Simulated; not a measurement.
Values are calculated unless marked as measured or tabulated.
All-electron atom: Rn IX in [Xe] 4f14 5d10.

Code: a radial shooting solver on a logarithmic mesh with Libxc functionals. Model: scalar-relativistic Kohn-Sham, PBE, spin-unpolarised, spherical densities, point nucleus.

Energy parts (eV):
total: -640598.73
kinetic: 735268.84
electron-nucleus: -1599707.79
Hartree: 235167.64
exchange-correlation: -11327.41

Orbitals (lengths in bohr, moments of r in powers of bohr; <r^-3> diverges for s and p1/2; r(max) is where P^2 peaks):
orbital	occ.	eigenvalue (eV)	r(max)	<1/r>	<r^4>	<r^-3>
1s	2	-98758.88	0.009115	109.5	2.776e-07	-
2s	2	-18069.00	0.05338	25.75	0.00003926	-
2p	6	-15330.41	0.04490	22.18	0.00003376	35870
3s	2	-4510.217	0.1507	9.527	0.001397	-
3p	6	-3736.195	0.1519	8.506	0.001598	8476
3d	10	-2996.550	0.1239	7.949	0.001228	995.1
4s	2	-1154.460	0.3373	4.127	0.02948	-
4p	6	-901.0913	0.3576	3.681	0.04004	2144
4d	10	-623.3173	0.3621	3.319	0.05210	225.7
4f	14	-320.5927	0.3206	2.954	0.07121	48.08
5s	2	-304.2218	0.7187	1.797	0.6077	-
5p	6	-229.8301	0.7990	1.555	1.006	452.9
5d	10	-146.6504	0.9260	1.261	2.234	36.91

The highest occupied level is 5d at -146.65 eV. For comparison, the ionisation energy in NIST's Atomic Spectra Database is 154 eV (theoretical). In exact Kohn-Sham theory the highest level is minus the ionisation energy, but local and semilocal functionals leave it too shallow, through self-interaction and a potential that decays too fast; potentials with the right tail come closer. Summed over all electrons, <r^2> = 24.92 bohr^2, which gives a Langevin (diamagnetic) susceptibility term of -19.7 x 10^-6 cm^3/mol.

Beside tabulated values, note that scalar-relativistic runs lack spin-orbit coupling.

The calculation behind this took 0.2 s of wall time on one thread (processor not recorded).
